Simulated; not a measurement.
Np, 93 electrons, occupied as [Rn] 5f3.5 6d1.5 7s2 (fractional occupations, a model configuration). Calculated with a radial shooting solver on a logarithmic mesh with Libxc functionals: scalar-relativistic Kohn-Sham, PBEsol, spin-unpolarised, spherical densities, finite nucleus; Fermi nuclear charge, rms radius 5.7436 fm.

Unscreened Slater integrals over Kohn-Sham orbitals (hartree).

\begin{tabular}{lr}
integral & value \\ \hline
F0(6d,6d) & 0.29513 \\
F2(6d,6d) & 0.14991 \\
F4(6d,6d) & 0.097623 \\
F0(6d,7s) & 0.25358 \\
G2(6d,7s) & 0.10024 \\
F0(6d,5f) & 0.37360 \\
F2(6d,5f) & 0.11920 \\
F4(6d,5f) & 0.063314 \\
G1(6d,5f) & 0.074810 \\
G3(6d,5f) & 0.053716 \\
G5(6d,5f) & 0.039831 \\
F0(6d,6p) & 0.36025 \\
F2(6d,6p) & 0.15759 \\
G1(6d,6p) & 0.16296 \\
G3(6d,6p) & 0.10143 \\
F0(7s,7s) & 0.23106 \\
F0(7s,5f) & 0.29199 \\
G3(7s,5f) & 0.018614 \\
F0(7s,6p) & 0.28504 \\
G1(7s,6p) & 0.026490 \\
F0(5f,5f) & 0.67081 \\
F2(5f,5f) & 0.32881 \\
F4(5f,5f) & 0.21282 \\
F6(5f,5f) & 0.15553 \\
F0(5f,6p) & 0.56263 \\
F2(5f,6p) & 0.25721 \\
G2(5f,6p) & 0.18165 \\
G4(5f,6p) & 0.13209 \\
F0(6p,6p) & 0.51038 \\
F2(6p,6p) & 0.27855 \\
\end{tabular}

Derived for the open shells (J is the average intra-shell exchange parameter used in DFT+U). 5f: F4/F2 = 0.647, F6/F2 = 0.473, J = (286 F2 + 195 F4 + 250 F6)/6435 = 0.02711 hartree. 6d: Racah B = F2/49 - 5 F4/441 = 0.001952 hartree, C = 35 F4/441 = 0.007748 hartree, C/B = 3.97, F4/F2 = 0.651, J = (F2 + F4)/14 = 0.01768 hartree.

The calculation behind this took 0.18 s of wall time on one thread (processor not recorded).
